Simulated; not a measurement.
Reactions of H8O2Si3, SMILES `O[SiH2][SiH](O)[SiH3]`.

Calculated with an electronic-structure code (gas phase, PBE0-D4/def2-TZVP geometries, no zero-point term in ΔE). CCSD(T)/CBS is the MP2 limit (def2-TZVPP, def2-QZVPP) plus CCSD(T) − MP2 in def2-TZVPP, frozen cores. This one scheme is used for every species. DFT in def2-TZVPP. For Br, Ge, Se, Ti outer-core shells are correlated without core-valence functions, which leaves a few kJ/mol of doubt a bond. Scalar relativity is left out up to krypton. One conformer a species, not always the lowest.

| reaction | ωB97M-V (kJ/mol) | B2PLYP (kJ/mol) |
| --- | --- | --- |
| `O[SiH2][SiH](O)[SiH3]` + `[OH][AlH2]` → `O[SiH2][AlH2]` + `O[SiH](O)[SiH3]` | 37 | 36 |
| `O[SiH2][SiH](O)[SiH3]` + `O[SiH2]C#[C][GeH3]` → `O[SiH2]C#C[SiH2]O` + `O[SiH]([SiH3])[GeH3]` | -50 | -50 |
| `O[SiH2][SiH](O)[SiH3]` + `O[Si]O[SiH3]` → `O[SiH2][SiH2]O` + `[SiH3]O[Si]O[SiH3]` | -94 | -99 |
| `O[SiH2][SiH](O)[SiH3]` + `C[N](C)[Ti]([Cl])([N](C)C)[N](C)C` → `O[SiH2][SiH]([SiH3])Cl` + `C[N](C)[Ti]([OH])([N](C)C)[N](C)C` | 42 | 50 |
| `O[SiH2][SiH](O)[SiH3]` + `ClC(Br)Br` → `O[SiH2][SiH](O)Cl` + `[SiH3]C(Br)Br` | -197 | -193 |
| `O[SiH2][SiH](O)[SiH3]` + `FC#[C][GeH3]` → `O[SiH2][SiH](O)F` + `[SiH3]C#[C][GeH3]` | -318 | -326 |
| `O[SiH2][SiH](O)[SiH3]` + `B[SiH2]O` → `B[SiH2][SiH2]O` + `O[SiH](O)[SiH3]` | -37 | -38 |
| `O[SiH2][SiH](O)[SiH3]` + `CC(O)=S` → `CC(=S)O[SiH2]O` + `O[SiH2][SiH3]` | -84 | -86 |
| `O[SiH2][SiH](O)[SiH3]` + H–F → `O[SiH2][SiH](O)F` + SiH₄ | -159 | -163 |
| `O[SiH2][SiH](O)[SiH3]` + `C=CC=[Se]` → `[SiH3]C=[Se]` + `C=C[SiH](O)[SiH2]O` | -5 | 2 |

Question: Give the CCSD(T)/CBS values in the same order. (An estimate is asked.)

Answer: The calculation gave: 36, -49, -94, 48, -194, -329, -38, -84, -150, -2 kJ/mol.

Largest T1 diagnostic: 0.022, for `C[N](C)[Ti]([Cl])([N](C)C)[N](C)C`.

Wall-clock times of runs on species here (2 to 30 atoms): PBE0-D4/def2-TZVPP single point (29 runs), 0.15 to 6 s each on 2 to 11 threads, plus one NVIDIA H100 GPU for 4 of the runs; PBE0-D4/def2-TZVP vibrational analysis (20 runs), 1.2 s to 4.1 min each on 2 to 4 threads, plus one NVIDIA H100 GPU for one of the runs. They ran on various AMD EPYC, Arm Neoverse and Intel Xeon processors (where recorded). Some hosts and some GPUs were shared with other jobs. The program was a development build.
